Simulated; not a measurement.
Calculated with an electronic-structure code (gas phase, PBE0-D4/def2-TZVP geometries, no zero-point term in ΔE). CCSD(T)/CBS adds triple-zeta CCSD(T) − MP2 to the extrapolated MP2 energy (def2 sets, frozen cores). This one scheme is used for every species. DFT in def2-TZVPP. def2 core potentials past Kr. For I outer-core shells are correlated without core-valence functions, which leaves a few kJ/mol of doubt a bond. Each species was taken in one conformer, which may not be the lowest.

`ClC[SiH](Cl)I` → `ClCI` + `[SiH]Cl`  (silylene formation by 1,1-elimination)

`ClC[SiH](Cl)I`:

Z-matrix (Å, degrees):
```
C
Si 1 1.872
Cl 1 1.779 2 109.0
H 1 1.090 2 111.8 3 -120.0
H 1 1.091 2 110.2 3 118.6
I 2 2.423 1 110.2 3 66.9
Cl 2 2.049 1 107.3 3 -173.0
H 2 1.476 1 111.3 3 -54.1
```

`ClCI`:

Cartesian coordinates in Å:
```
Cl -1.142 -0.608 1.147
C 0.139 0.031 0.134
I -0.378 0.166 -1.934
H 1.000 -0.626 0.195
H 0.380 1.037 0.459
```

`[SiH]Cl`:

```xyz
3

Si    0.420    0.053    0.709
Cl   -1.195   -0.915   -0.168
H     0.775    0.862   -0.540
```

```tsv
level	ΔE (kcal/mol)	difference from CCSD(T)/CBS
PBE-D4	78.4	-2.1
B97M-V	78.9	-1.6
r2SCAN0-D4	86.4	5.9
B2PLYP	77.0	-3.5
BLYP	66.5	-14.0
BHLYP	78.0	-2.5
HF/def2-SVP	77.6	-2.9
CCSD/def2-TZVPP	77.6	-2.9
CCSD(T)/def2-TZVPP	78.0	-2.5
CCSD/CBS(def2)	80.1	-0.4
CCSD(T)/CBS	80.5	0
```

Largest T1 diagnostic among the species: 0.013.

At CCSD(T), def2-SVP lies −4.4 kcal/mol from the extrapolated value and def2-TZVPP −2.5 kcal/mol. Leaving LDA and LC-ωPBE aside and taking each functional with its dispersion term where it has one, the values, not all of them listed here, spread over 13.8 kcal/mol, from BLYP-D4 to r2SCAN0-D4. LDA lies +9.3 kcal/mol from PBE without D4.

CCSD(T)/CBS has its own doubt, a few kJ/mol and more with outer-core shells, so smaller differences from it don't rank the levels.

Wall-clock times of runs on species here (3 to 8 atoms): CCSD(T)/def2-SVP single point (3 runs), 0.55 to 7.5 s each; PBE-D4/def2-TZVPP single point (3 runs), 1.1 to 4.7 s each; LC-wPBE/def2-TZVPP single point (3 runs), 1.1 to 3.5 s each; r2SCAN0-D4/def2-TZVPP single point (3 runs), 2.3 to 9.1 s each; CCSD(T)/def2-TZVPP single point (3 runs), 2.2 s to 4.6 min each; PBE0-D4/def2-TZVP vibrational analysis (3 runs), 11 s to 2.9 min each. They ran on 2 to 4 threads of Arm Neoverse V1 (where recorded). Some hosts were shared, so the times are rough. The program was a development build.
